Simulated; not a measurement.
Ionisation ladder of lanthanum, from La I to La XXII. Each ion is in the ground configuration listed by NIST, and IE = E(next ion) - E(this ion). All-electron calculation, non-relativistic Kohn-Sham, TPSS, spin-polarised, spherical densities, point nucleus; open shells are filled with parallel spins first (spin-orbit coupling, left out, can overturn this in heavy ions); meta-GGA in the generalised Kohn-Sham scheme; relativity is left out, which matters for an element this heavy. Program: a radial shooting solver on a logarithmic mesh with Libxc functionals.

species	configuration	IE, Delta-SCF (eV)	-e(HOMO) (eV)	HOMO	IE, NIST (eV)	kind	error (eV)
La I	[Xe] 5d1 6s2	4.202	3.303	6s down	5.577	exp.	-1.375
La II	[Xe] 5d2	11.435	7.734	5d up	11.185	exp.	+0.250
La III	[Xe] 5d1	19.543	15.329	5d up	19.177	exp.	+0.366
La IV	[Xe]	50.392	44.634	5p	50.0	semi-emp.	+0.442
La V	[Kr] 4d10 5s2 5p5	62.125	56.211	5p down	62	semi-emp.	+0.525
La VI	[Kr] 4d10 5s2 5p4	73.997	68.065	5p down	74	theory	-0.003
La VII	[Kr] 4d10 5s2 5p3	90.464	83.948	5p up	88	theory	+2.464
La VIII	[Kr] 4d10 5s2 5p2	103.62	97.016	5p up	105	theory	-1.4
La IX	[Kr] 4d10 5s2 5p1	116.76	110.22	5p up	119	theory	-2.2
La X	[Kr] 4d10 5s2	147.11	140.10	5s	151	semi-emp.	-4.3
La XI	[Kr] 4d10 5s1	163.40	156.21	5s up	168.8	semi-emp.	-5.4
La XII	[Kr] 4d10	279.15	265.12	4d	275	theory	+4.1
La XIII	[Kr] 4d9	307.63	293.29	4d down	303	theory	+4.6
La XIV	[Kr] 4d8	336.70	322.07	4d down	332	theory	+4.7
La XV	[Kr] 4d7	366.31	351.42	4d down	364	theory	+2.3
La XVI	[Kr] 4d6	396.39	381.27	4d down	393	theory	+3.4
La XVII	[Kr] 4d5	436.07	420.20	4d up	431	theory	+5.1
La XVIII	[Kr] 4d4	468.18	452.03	4d up	464	theory	+4.2
La XIX	[Kr] 4d3	500.80	484.40	4d up	498	theory	+2.8
La XX	[Kr] 4d2	533.90	517.27	4d up	533	theory	+0.9
La XXI	[Kr] 4d1	567.41	550.59	4d up	566	theory	+1.4
La XXII	[Kr]	695.39	678.36	4p	696	theory	-0.6

Reference values: NIST Atomic Spectra Database (exp. = measured, semi-emp. = semi-empirical, theory = theoretical value adopted there). Errors are taken from the NIST values before rounding. The ionisation energy per charge of the ion left behind rises most, in proportion, at La IV ([Xe]), from 6.514 to 12.598 eV. Against the entries that are not theoretical the mean signed error is -3.5 % and the largest -24.7 %. Relativity is left out here, which matters for elements this heavy. Open shells are spherical and high-spin; term and fine-structure splittings are not resolved.

Cost: 23 timed runs behind this took 0.15 to 0.23 s of wall time each (median 0.18 s), on one thread (processor not recorded).
